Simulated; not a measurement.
A made-up structure of CH$_{2}$B$_{2}$O, singlet:

| atom | x (Å) | y (Å) | z (Å) |
| --- | --- | --- | --- |
| O1 | 0.0326 | 0.5909 | -1.3659 |
| B2 | -0.0086 | -0.2327 | -0.3221 |
| B3 | -0.0613 | -1.3147 | 0.7644 |
| C4 | -0.0090 | -0.0632 | 1.2917 |
| H5 | 0.1572 | -0.4373 | -1.4416 |
| H6 | 0.0282 | 0.8518 | 1.8599 |

It is relaxed with PBE-D4/def2-SVP and then PBE0-D4/def2-TZVP. Atoms count as bonded within 1.22 times the sum of their covalent radii (H–H: 0.88 Å). The end point is not checked to be a true minimum.

Question: Does its bonding change? (Judge from chemistry; the calculation decides.)

Answer: The calculation gives: Yes. Formed: none; broken: B2–H5.

Where it ends: The first stage lowers the energy by 2.09 eV in 8 steps. It ends as CH₂B₂O ([OH][B]1[B][CH]1):
```
6
angstrom
O 0.1010 0.3542 -1.2841
B 0.0228 -0.3637 -0.1671
B -0.0698 -1.3348 1.0173
C -0.0256 -0.0381 1.4219
H 0.1102 -0.1505 -2.1011
H 0.0003 0.9277 1.8995
```

Labels in which every atom is bracketed show which atoms are joined, not bond orders.

For scale, one of the runs: PBE0-D4/def2-TZVP relaxation, 136 basis functions, launched by `dft run in.yaml --threads 2 --pin off --events-out ev --progress --plain --max-ram 4352MiB`. The run took about 17 s on 2 CPU threads of an Arm Neoverse V1 (shared host).
